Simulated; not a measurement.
PBE against PBE0 for [C4H11Ge]+. Each level is taken at its own relaxed geometries (where no basis is named, def2-TZVP; DFT functionals carry a dispersion term only where D3 is named).

The structure compared is the lowest at PBE0 among those that both levels reach and that pass the checks made (modes over 15 cm⁻¹, clear bonding, no singlet with degenerate open orbitals and, where defined, T1 under 0.022 for singlets or 0.03 for open shells and <S²> within 0.1 of the pure value). Its geometry at PBE:

```xyz
16

C     -1.0623     1.3943     0.0637
C     -0.6154    -0.0096    -0.0878
C     -1.1421    -1.0181     0.8604
C      0.2665    -0.3782    -1.1149
Ge     2.1378    -0.1052    -0.1148
H     -2.1417     1.4258    -0.1801
H     -0.5440     2.0944    -0.6010
H     -0.9977     1.7318     1.1096
H     -0.6704    -2.0022     0.7615
H     -2.2226    -1.1351     0.6500
H     -1.0914    -0.6657     1.9020
H      0.3344    -1.4426    -1.3682
H      0.3908     0.3186    -1.9520
H      2.1074    -1.0658     1.0823
H      3.0595    -0.5253    -1.2684
H      2.1910     1.3831     0.2579
```
Charge +1, spin multiplicity 1.

| quantity | PBE | r2SCAN | B3LYP (VWN5) | PBE0 |
|---|---|---|---|---|
| shortest C–C bond of the singlet (Å) | 1.403 | 1.397 | 1.395 | ? |
| longest C–C bond of the singlet (Å) | 1.481 | 1.476 | 1.482 | ? |
| mean C–Ge bond of the singlet (Å) | 2.139 | 2.117 | 2.150 | ? |
| mean C–H bond of the singlet (Å) | 1.100 | 1.093 | 1.092 | ? |
| mean Ge–H bond of the singlet (Å) | 1.535 | 1.522 | 1.526 | ? |
| highest mode of the singlet (cm⁻¹) | 3114 | 3180 | 3176 | ? |
| harmonic zero-point energy of the singlet (kcal/mol) | 80.54 | 82.81 | 82.78 | ? |

### Question
Estimate the withheld PBE0 values from the levels shown.

### Answer

- shortest C–C bond of the singlet (Å), PBE0: 1.392
- longest C–C bond of the singlet (Å), PBE0: 1.475
- mean C–Ge bond of the singlet (Å), PBE0: 2.122
- mean C–H bond of the singlet (Å), PBE0: 1.092
- mean Ge–H bond of the singlet (Å), PBE0: 1.525
- highest mode of the singlet (cm⁻¹), PBE0: 3202
- harmonic zero-point energy of the singlet (kcal/mol), PBE0: 83.11

PBE − PBE0: shortest C–C bond of the singlet (Å) +0.011; longest C–C bond of the singlet (Å) +0.006; mean C–Ge bond of the singlet (Å) +0.018; mean C–H bond of the singlet (Å) +0.008; mean Ge–H bond of the singlet (Å) +0.010; highest mode of the singlet (cm⁻¹) -87; harmonic zero-point energy of the singlet (kcal/mol) -2.57.

Singlets are unrestricted at PBE, r2SCAN, B3LYP (VWN5), PBE0. Only some starts were tried; other isomers or loose complexes may lie lower. Multiplicity 3 is left out (a mode under 15 cm⁻¹ at PBE0). Modes are matched by rank, not by symmetry. 

PBE0 is itself an approximate functional, so these are differences between two approximations. Differences are taken before rounding.
Bonds are judged by distance (1.2 times the sum of covalent radii, 1.32 for bridging hydrogen, 1.5 where pieces are held stiffly; atoms across a flat four-ring of two O, N, S or halogen bridges, and doubly bridged s-block atoms, are not joined).
